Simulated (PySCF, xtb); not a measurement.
C2H7FSi3, SMILES C(#C[SiH2]F)[SiH2][SiH3].

GFN2-xTB (xtb) at its own geometry gives an orbital gap of 3.62 eV and a dipole moment of 1.85 D.

Geometry optimised at PBE-D3(BJ)/def2-SVP. This is a generated structure with no PubChem entry under its InChIKey; it may be hypothetical.

### Question
What does PBE/def2-TZVP (PySCF) give? (The exact figures need the calculation; the answer reports its results.)

### Answer
gap 4.68 eV (levels -6.98 and -2.30 eV), dipole 1.51 D.
